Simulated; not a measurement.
Program: an electronic-structure code.

Input file:

```yaml
crystal:
  periodic: [false, false, false]
  atoms:
    - { symbol: B, position_ang: [0.221491, -0.751506, -0.106263] }
    - { symbol: F, position_ang: [-0.377977, -1.172458, 0.922933] }
    - { symbol: "N", position_ang: [1.485098, -1.188858, -0.394984] }
    - { symbol: H, position_ang: [2.04876, -1.790861, 0.190524] }
    - { symbol: H, position_ang: [2.022848, -0.852884, -1.16977] }
    - { symbol: F, position_ang: [-0.401697, 0.255981, -0.769616] }
basis:
  gaussian: { orbitals: def2-SVPD }
hamiltonian:
  xc: hf
md:
  timestep: 1.0
  n_steps: 25
  ensemble: nvt_nose_hoover
  temperature: 300.0
  initial_velocities: maxwell_boltzmann
  seed: 914907
  nose_hoover: { tau: 1.0, chain_length: 1 }
  dt: 0.5
```

Run as:

```bash
$ dft run input.yaml --threads 1 --pin off --max-ram 2048MiB --backend cpu --events-out ev --progress --plain --runs-dir out
```

Q: Does this input run?

A: The input was rejected before any iteration.

```
Error: YAML parse error: error: line 22 column 3: unknown field `dt`, expected one of timestep, n_steps, ensemble, temperature, temperature_schedule, friction, pressure, stress_2d, fix_cell, beads, quantum_up_to, nose_hoover, initial_velocities, initial_site_velocities, seed, constraints, density_extrapolation, masses
  --> <input>:22:3
   |
20 |   seed: 914907
21 |   nose_hoover: { tau: 1.0, chain_length: 1 }
22 |   dt: 0.5
   |   ^ unknown field `dt`, expected one of timestep, n_steps, ensemble, temperature, temperature_schedule, friction, pressure, stress_2d, fix_cell, beads, quantum_up_to, nose_hoover, initial_velocities, initial_site_velocities, seed, constraints, density_extrapolation, masses
```

The run behind this (6 atoms in its input) lasted 0.03 s of wall time on one thread of Intel Xeon Platinum 8375C (Ice Lake). The host was shared, and the program was a development build.
